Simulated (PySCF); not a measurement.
One of the candidates below gave these computed data.

All candidates are C3H8OSSi2.

| technique | computed result |
| --- | --- |
| 13C NMR | chemical shifts (computed TMS as zero) by class: 197.2 (1 C), 157.5 (1 C), 155.7 (1 C) ppm [GIAO PBE0/pcSseg-1] |
| Triplet | lowest triplet excitation (Tamm–Dancoff): 2.92 eV [TDA B3LYP/def2-SVPD] |
| 1H NMR | chemical shifts (computed TMS as zero) by class: 9.74 (1 H), 7.05 (1 H), 6.60 (1 H), 5.24 (2 H), 4.71 (3 H) ppm [GIAO PBE0/pcSseg-1] |
| Rotational structure | rotational constants A, B, C: 8.148, 0.421, 0.404 GHz [GFN2-xTB] |
| Polarisability | 121.6 au [B3LYP/def2-SVPD] |
| UV, first state | lowest singlet excitation: 3.41 eV (364 nm, f = 0.000) [TDDFT B3LYP/def2-SVPD] |

Gas-phase values; electronic properties from PySCF, density fitting. Levels stand in brackets. Isolated species at its GFN2-xTB geometry (one conformer only). NMR classes are plain means over equivalent atoms (diastereotopic ones count apart unless rotation or inversion swaps them), as if these changed places fast.

Task: Which candidate is it?
A. `C=C(C=O)[SiH2]S[SiH3]`
B. `COC1=CS[SiH2][SiH2]1`
C. `O=C/C=C/[SiH2]S[SiH3]`

Result: C. It is `O=C/C=C/[SiH2]S[SiH3]`. Numbering: `[O:1]=[CH:2]/[CH:3]=[CH:4]/[SiH2:5][S:6][SiH3:7]`. Its formula, C3H8OSSi2, gives 2 degrees of unsaturation: 0 rings and 2 π bonds in the structure found. 3 carbons fall into 3 classes; from least to most shielded: aldehyde carbon [C2] (197.2 ppm), alkene CH carbon [C4] (157.5 ppm), alkene CH carbon [C3] (155.7 ppm). Hydrogen classes from least to most shielded: 1 H on an aldehyde carbon, C2 (9.74 ppm), 1 H on an alkene CH carbon, C4 (7.05 ppm), 1 H on an alkene CH carbon, C3 (6.60 ppm), 2 H on an SiH2 silicon, Si5 (5.24 ppm), 3 H on an SiH3 silicon, Si7 (4.71 ppm). S1 is mainly HOMO−1→LUMO (weight 0.98); the largest Löwdin shares of the orbital it empties are 0.62 on the aldehyde oxygen, 0.16 on the aldehyde carbon, 0.09 on an alkene CH carbon and 0.08 on the formyl hydrogen, of the orbital it fills 0.28 on an alkene CH carbon, 0.21 on the aldehyde oxygen, 0.18 on the aldehyde carbon and 0.17 on an alkene CH carbon. By its constants the optimised geometry is an asymmetric top.

The others, at the same levels:
- `C=C(C=O)[SiH2]S[SiH3]` fails: its computed 13C shifts are 202.3 (1 C), 157.9 (1 C), 153.9 (1 C) ppm, 1H shifts are 9.90 (1 H), 7.47 (1 H), 7.18 (1 H), 5.14 (2 H), 4.73 (3 H) ppm and rotational constant A is 3.512 GHz (against 8.148 GHz).
- `COC1=CS[SiH2][SiH2]1` fails: its computed 13C shifts are 162.9 (1 C), 113.7 (1 C), 57.8 (1 C) ppm, 1H shifts are 5.18 (1 H), 4.67 (2 H), 4.57 (2 H), 3.68 (3 H) ppm and rotational constant A is 2.452 GHz (against 8.148 GHz).

Each candidate is one conformer, not necessarily the lowest. The conformers computed, where there is a choice (atom-mapped SMILES and torsion angles):
- `[O:1]=[CH:2]/[CH:3]=[CH:4]/[SiH2:5][S:6][SiH3:7]`: O1–C2–C3–C4 180°, C3–C4–Si5–S6 177°, C4–Si5–S6–Si7 180°
- `[CH2:1]=[C:2]([CH:3]=[O:4])[SiH2:5][S:6][SiH3:7]`: C1–C2–C3–O4 180°, C1–C2–Si5–S6 0°, C2–Si5–S6–Si7 180°
- `[CH3:1][O:2][C:3]1=[CH:4][S:5][SiH2:6][SiH2:7]1`: C1–O2–C3–C4 0°

Run times: 6 timed runs behind this (inputs of 15 atoms) took 48 s to 2.9 min of wall time each (median 75 s), on one thread of Arm Neoverse N1 or Intel Xeon at 2.5 GHz. Among them: PBE0/pcSseg-1 NMR shielding (3 runs), 48 s to 1.8 min each; TDDFT B3LYP/def2-SVPD, 73 s; TDDFT PBE0/def2-SVPD, 77 s. The times give a sense of scale, and aren't a controlled comparison. The hosts were shared, so the times are rough.
